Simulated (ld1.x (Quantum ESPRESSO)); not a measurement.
## Scattering properties, PAW potential for Zn

ld1.x (Quantum ESPRESSO) 7.5 input, shortened:

```
&input
   title='Zn', zed=30., rel=1, dft='PZ', iswitch=3,
   config='[Ar] 3d9 4s0 4p0'
 /
 &inputp
   pseudotype=3, lpaw=.true., tm=.true., lloc=-1, rcloc=1.25,
   nlcc=.true., new_core_ps=.true., rcore=0.95,
   which_augfun='BESSEL', rmatch_augfun=1.00
 /
6
4S  1  0   0.00   0.00  1.15  1.50  0.0
4S  1  0   0.00   1.80  1.15  1.50  0.0
4P  2  1   0.00   0.00  1.85  1.95  0.0
4P  2  1   0.00  -0.70  1.85  1.95  0.0
3D  3  2   9.00   0.00  1.40  1.55  0.0
3D  3  2   0.00  -2.10  1.40  1.55  0.0
 &test
   configts(1)='3d9 4s0 4p0'
 /
```

The phase is arctan(r·u′/u) with u = r·R(r), unwrapped; energies in Ry, scanned from -6 to 5 Ry. A pole is an energy at which the radial function vanishes at the test radius. The pseudo phase is shifted by a multiple of π to meet the all-electron one at the reference energy, and phase errors are pseudo minus all-electron; the curves can meet again beyond the range given. Levels narrower than the energy grid can be missing from the lists of poles.

**Question.** For each channel, where are the poles, and over which energies does the pseudopotential scatter like the atom?

**Answer.**

| channel | radius (bohr) | reference energy (Ry) | poles, all-electron | poles, pseudo | unbroken range about the reference energy with phases within 0.05 rad | phase error 1 Ry above the reference energy (rad) |
| --- | --- | --- | --- | --- | --- | --- |
| s | 2.15 | -2.62 | -0.31 | -0.38 | below 4.6 | -0.006 |
| p | 2.15 | -1.96 | 1.05 | 1.03 | below 3.6 | +0.000 |
| d | 2.15 | -3.75 | -3.65, 3.35 | -3.65, 3.20 | the whole range | -0.000 |

The ghost test of this file was not conclusive. Its overlap operator is not positive definite in a basis up to 400 Ry (lowest eigenvalue s -0.69), so the file is unfit for use: the generalised eigenproblem breaks down once the basis is large enough, and its test numbers describe a broken file.

Phases in the s channel:

```json
{"E (Ry)": "-6.00", "all-electron": "1.273", "pseudo": "1.270"}
{"E (Ry)": "-5.48", "all-electron": "1.235", "pseudo": "1.232"}
{"E (Ry)": "-4.96", "all-electron": "1.179", "pseudo": "1.175"}
{"E (Ry)": "-4.44", "all-electron": "1.089", "pseudo": "1.085"}
{"E (Ry)": "-3.92", "all-electron": "0.920", "pseudo": "0.915"}
{"E (Ry)": "-3.40", "all-electron": "0.528", "pseudo": "0.521"}
{"E (Ry)": "-2.88", "all-electron": "-0.343", "pseudo": "-0.345"}
{"E (Ry)": "-2.36", "all-electron": "-1.029", "pseudo": "-1.030"}
{"E (Ry)": "-1.84", "all-electron": "-1.307", "pseudo": "-1.311"}
{"E (Ry)": "-1.32", "all-electron": "-1.439", "pseudo": "-1.447"}
{"E (Ry)": "-0.80", "all-electron": "-1.518", "pseudo": "-1.527"}
{"E (Ry)": "-0.28", "all-electron": "-1.573", "pseudo": "-1.580"}
{"E (Ry)": "0.24", "all-electron": "-1.617", "pseudo": "-1.620"}
{"E (Ry)": "0.76", "all-electron": "-1.655", "pseudo": "-1.656"}
{"E (Ry)": "1.28", "all-electron": "-1.692", "pseudo": "-1.692"}
{"E (Ry)": "1.80", "all-electron": "-1.730", "pseudo": "-1.730"}
{"E (Ry)": "2.32", "all-electron": "-1.776", "pseudo": "-1.776"}
{"E (Ry)": "2.84", "all-electron": "-1.833", "pseudo": "-1.834"}
{"E (Ry)": "3.36", "all-electron": "-1.914", "pseudo": "-1.919"}
{"E (Ry)": "3.88", "all-electron": "-2.046", "pseudo": "-2.057"}
{"E (Ry)": "4.40", "all-electron": "-2.297", "pseudo": "-2.328"}
{"E (Ry)": "4.92", "all-electron": "-2.841", "pseudo": "-2.922"}
```

The run behind this took 2 s on one thread (processor not recorded).
